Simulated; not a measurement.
`C/C=[CH]/[GeH3]`, relaxed with RKS PBE-D4/def2-SVP in the Gaussian-basis code of the program from a rough embedded geometry. The force threshold is 0.03 eV/Å; the program also tests the step.

Total charge 0; spin multiplicity 1.

Start:

```xyz
12

C    -1.834   -0.694    0.610
C    -0.775    0.103    0.010
C     0.463   -0.330    0.096
Ge    1.984    0.760   -0.637
H    -2.857   -0.166    0.390
H    -1.769   -0.773    1.700
H    -1.917   -1.677    0.146
H    -0.976    1.074   -0.502
H     0.717   -1.238    0.672
H     2.921    1.110    0.500
H     1.363    1.973   -1.306
H     2.682   -0.141   -1.679
```

```tsv
step	energy (eV)	largest force (eV/Å)	largest move (Å)
1	-59735.9603	3.046	0.000
2	-59736.2390	0.998	0.134
3	-59736.2805	0.575	0.120
4 (rejected)	-59736.2771	0.539	0.160
5	-59736.3019	0.122	0.079
6	-59736.3061	0.109	0.100
7	-59736.3208	0.224	0.150
8 (rejected)	-59736.2958	0.937	0.195
9	-59736.3355	0.229	0.098
10	-59736.3500	0.233	0.097
11 (rejected)	-59736.3457	0.412	0.147
12	-59736.3620	0.139	0.074
13	-59736.3711	0.092	0.075
14	-59736.3792	0.109	0.113
15 (rejected)	-59736.3632	0.626	0.169
16	-59736.3833	0.030	0.072
17 (rejected)	-59736.3831	0.169	0.082
18	-59736.3842	0.070	0.040
19	-59736.3852	0.029	0.041
20	-59736.3855	0.039	0.050
21	-59736.3856	0.021	0.007
```

End:

```xyz
12

C    -1.927   -0.673    0.634
C    -0.751    0.107    0.125
C     0.512   -0.355    0.010
Ge    1.988    0.720   -0.661
H    -2.729   -0.730   -0.133
H    -2.382   -0.174    1.517
H    -1.648   -1.706    0.923
H    -0.968    1.149   -0.182
H     0.723   -1.399    0.308
H     3.108    0.859    0.410
H     1.451    2.131   -1.027
H     2.623    0.071   -1.924
```

It took 26 s on 4 threads of an Arm Neoverse V1 on a shared host, with 0.16 GiB of host memory at the peak.
